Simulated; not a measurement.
Values are calculated unless marked as measured or tabulated.
All-electron atom: Og in [Rn] 5f14 6d10 7s2 7p6 (a chosen configuration; the ground configuration is not known).

Level of theory: scalar-relativistic Kohn-Sham, LDA (Slater exchange, Perdew-Zunger correlation), spin-polarised, spherical densities, finite nucleus; Fermi nuclear charge, rms radius 6.14 fm (estimated from 0.836 A^(1/3) + 0.57 fm) (a radial shooting solver on a logarithmic mesh with Libxc functionals).

Energy parts (eV):
part                       energy
total                 -1472985.10
kinetic                2054294.21
electron-nucleus      -4019724.61
Hartree                 512329.21
exchange-correlation    -19883.91

Orbitals (lengths in bohr, moments of r in powers of bohr; <r^-3> diverges for s and p1/2; r(max) is where P^2 peaks):
| orbital | occ. | eigenvalue (eV) | <r^4> | <r> | <r^-3> | r(max) |
|---|---|---|---|---|---|---|
| 1s | 2 | -222528.3 | 4.372e-08 | 0.008808 | - | 0.004494 |
| 2s | 2 | -46591.16 | 5.104e-06 | 0.03709 | - | 0.03070 |
| 2p | 6 | -33532.08 | 7.052e-06 | 0.03877 | 150800 | 0.02961 |
| 3s | 2 | -12663.31 | 0.0001848 | 0.09766 | - | 0.09004 |
| 3p | 6 | -9206.485 | 0.0003035 | 0.1093 | 40660 | 0.1007 |
| 3d | 10 | -7340.902 | 0.0002504 | 0.1015 | 3267 | 0.08394 |
| 4s | 2 | -3729.646 | 0.003425 | 0.2082 | - | 0.2002 |
| 4p | 6 | -2613.940 | 0.006034 | 0.2387 | 12080 | 0.2292 |
| 4d | 10 | -1906.637 | 0.007380 | 0.2470 | 922.2 | 0.2325 |
| 4f | 14 | -1279.877 | 0.006476 | 0.2331 | 216.4 | 0.1948 |
| 5s | 2 | -1032.953 | 0.04728 | 0.4066 | - | 0.3961 |
| 5p | 6 | -655.0153 | 0.09183 | 0.4780 | 3616 | 0.4618 |
| 5d | 10 | -391.5287 | 0.1518 | 0.5353 | 248.4 | 0.5064 |
| 5f | 14 | -154.9884 | 0.2940 | 0.6112 | 45.76 | 0.5456 |
| 6s | 2 | -222.2174 | 0.7061 | 0.8022 | - | 0.7667 |
| 6p | 6 | -112.2466 | 1.751 | 0.9995 | 842.2 | 0.9344 |
| 6d | 10 | -36.2726 | 5.596 | 1.299 | 41.57 | 1.147 |
| 7s | 2 | -28.0245 | 18.66 | 1.790 | - | 1.615 |
| 7p | 6 | -7.3175 | 110.1 | 2.693 | 94.29 | 2.259 |

The highest occupied level is 7p at -7.318 eV. The density falls to 0.001 e/bohr^3 at r = 4.78 bohr. The electron density at the nucleus is 7.147e+07 e/bohr^3 (large components only).

The calculation behind this took 0.38 s of wall time on one thread (processor not recorded).
